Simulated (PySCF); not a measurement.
Input for PySCF:
```python
from pyscf import gto, scf, cc

mol = gto.Mole()
mol.atom = '''
    C     1.926319   -0.484117    1.035644
    N     1.170869    0.074577    0.028461
    C     1.924257    0.476404   -1.135008
    Si   -0.576743   -0.015908    0.033241
    C    -1.250230    1.216673   -1.252876
    C    -1.186991    0.459722    1.775564
    C    -1.205305   -1.775641   -0.386387
    H     1.429950   -0.749988    1.944652
    H     2.984350   -0.309867    1.034691
    H     2.747855    1.130786   -0.838895
    H     1.283566    1.010938   -1.829038
    H     2.349555   -0.391901   -1.647779
    H    -0.818400    2.205887   -1.138130
    H    -1.068901    0.885944   -2.270562
    H    -2.324341    1.316771   -1.136714
    H    -0.986022   -0.327449    2.494708
    H    -2.259074    0.628916    1.774923
    H    -0.709847    1.365349    2.137048
    H    -0.948864   -2.062525   -1.402616
    H    -0.765578   -2.512255    0.279892
    H    -2.284223   -1.848183   -0.288406
'''
mol.basis = 'sto-3g'
mol.charge = 0
mol.spin = 1
mol.verbose = 3
mol.build()

mf = scf.UHF(mol)
mf.kernel()

mycc = cc.CCSD(mf, frozen=11)
mycc.kernel()
et = mycc.ccsd_t()
print('E(CCSD(T)) = %.10f' % (mycc.e_tot + et))
```

Question: What SCF-reference HOMO energy does CCSD(T)/STO-3G (PySCF) give?

Answer: -5.20 eV

Question: What is the computed MP2 correlation energy (CCSD(T)/STO-3G)?

Answer: -0.3282 Eh

Question: What total energy does CCSD(T)/STO-3G give?

Answer: -534.9927 Eh

Question: Predict the coupled-cluster correlation energy (without the perturbative part) from CCSD(T)/STO-3G.

Answer: -0.4324 Eh

Question: Give the nuclear repulsion energy at the level CCSD(T)/STO-3G.

Answer: 401.2670 Eh

Question: What number of basis functions does CCSD(T)/STO-3G give?

Answer: 53

These values belong to the state on which the SCF converged, which isn't shown to be the lowest.

Question: Roughly what does it cost on one core?

Answer: roughly 18 core-seconds.
